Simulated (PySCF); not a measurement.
Estimate the missing entries of this data sheet.

Species: C5H5FO.
SMILES: `C(C#CC=O)CF`

Conformer (atom-mapped SMILES and torsion angles): `[O:1]=[CH:2][C:3]#[C:4][CH2:5][CH2:6][F:7]`: C4–C5–C6–F7 72°.

| property | level | value |
| --- | --- | --- |
| point group of the GFN2-xTB geometry | GFN2-xTB | C1 |
| rotational constants A, B, C of the GFN2-xTB geometry | GFN2-xTB | 6.794, 1.045, 0.967 GHz |
| dipole moment | PBE0/pcSseg-1 | ? |
| HOMO energy | PBE0/pcSseg-1 | ? |
| LUMO energy | PBE0/pcSseg-1 | ? |
| 13C chemical shifts (computed TMS as zero) by class | GIAO PBE0/pcSseg-1 | ? |
| 1H chemical shifts (computed TMS as zero) by class | GIAO PBE0/pcSseg-1 | 9.56 (1 H), 4.95 (2 H), 2.79 (2 H) ppm |
| isotropic shieldings of nuclei other than C and H, by class | GIAO PBE0/pcSseg-1 | -405 (1 O), 408 (1 F) ppm |
| largest of the computed one-bond spin–spin couplings (means over like bonds) | B3LYP/pcJ-1, spin–dipole term left out for some pairs | ? |

Gas-phase values; electronic properties from PySCF, density fitting. Geometry: GFN2-xTB, one conformer, isolated molecule. NMR classes are plain means over equivalent atoms (diastereotopic ones count apart unless rotation or inversion swaps them), as if these changed places fast; in this geometry the members of some classes differ.

Give the LUMO energy.

-1.86 eV.

What is the dipole moment?

4.15 D.

What are the 13C chemical shifts (computed TMS as zero) by class?

180.7 (1 C), 104.3 (1 C), 87.5 (1 C), 86.2 (1 C), 25.0 (1 C) ppm.

Give the largest of the computed one-bond spin–spin couplings (means over like bonds).

19F–13C -234.6, 13C–13C +189.0, 13C–1H +187.6, 13C–1H +157.7 (×2), 13C–1H +139.0 (×2), 13C–13C +98.4, 13C–13C +72.8, 13C–13C +37.0 Hz.

The HOMO energy?

-7.90 eV.

With B = h/(8π²I), that is 505.379 GHz u Å² over I, the principal moments of inertia are 74.4, 483.8 and 522.5 u Å² (most abundant isotopes); the inertial defect Ic − Ia − Ib is -35.7 u Å² (zero for a rigid planar frame, negative otherwise). The rotational constants make it an asymmetric top with κ = (2B − A − C)/(A − C) = -0.97, nearer the prolate limit (−1). The dipole equals about 13.9 × 10⁻³⁰ C·m (1 D = 3.33564 × 10⁻³⁰ C·m). A dipole of 4.15 D is allowed in C1, and pure rotational transitions are dipole-allowed.

For the NMR shielding job (PBE0/pcSseg-1), hardware: one thread, Arm Neoverse V1, on a shared host. Cost: 20 s wall.
